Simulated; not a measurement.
PBE against PBE0 for Ge2H5O (charge -1), multiplicity 1. Each level is taken at its own relaxed geometries (where no basis is named, def2-TZVPD; DFT functionals carry a dispersion term only where D3 is named).

The structure compared is the lowest at PBE0 among those that both levels reach and that pass the checks made (modes over 15 cm⁻¹, clear bonding, no singlet with degenerate open orbitals and, where defined, T1 under 0.022 for singlets or 0.03 for open shells and <S²> within 0.1 of the pure value). Its geometry at PBE0:

```xyz
8

Ge    -0.4406    -0.5553    -0.1057
Ge     1.3315     1.0656     0.4922
O     -2.0492     0.3430    -0.1359
H     -0.5212    -1.3097    -1.4798
H     -0.7201    -1.7121     0.9226
H      2.2799    -0.0919     1.0568
H      1.9828     1.0436    -0.9677
H     -1.8633     1.2168     0.2175
```
Charge -1, spin multiplicity 1.

| quantity | PBE | PBE0 | PBE − PBE0 |
|---|---|---|---|
| [GeH2-][O][GeH3] (Cs) above [OH][GeH2][GeH2-] (C1) (kcal/mol) | 12.1 | 12.0 | +0.1 |
| [OH][GeH-][GeH3] (C1) above [OH][GeH2][GeH2-] (C1) (kcal/mol) | 2.4 | 3.5 | -1.1 |
| [O-][GeH2][GeH3] (Cs) above [OH][GeH2][GeH2-] (C1) (kcal/mol) | 15.3 | 17.3 | -1.9 |
| mean Ge–Ge bond (Å) | 2.497 | 2.475 | +0.022 |
| mean Ge–H bond (Å) | 1.600 | 1.585 | +0.015 |
| mean O–Ge bond (Å) | 1.874 | 1.843 | +0.032 |
| mean O–H bond (Å) | 0.973 | 0.961 | +0.013 |
| highest mode (cm⁻¹) | 3690 | 3869 | -178 |
| harmonic zero-point energy (kcal/mol) | 25.19 | 26.36 | -1.16 |

Energy differences are electronic, without zero-point terms. The ab initio and DFT runs are restricted. Only some starts were tried; other isomers or loose complexes may lie lower. Modes are matched by rank, not by symmetry. 

PBE0 is itself an approximate functional, so these are differences between two approximations. Differences are taken before rounding.
Bonds are judged by distance (1.2 times the sum of covalent radii, 1.32 for bridging hydrogen, 1.5 where pieces are held stiffly; atoms across a flat four-ring of two O, N, S or halogen bridges, and doubly bridged s-block atoms, are not joined).
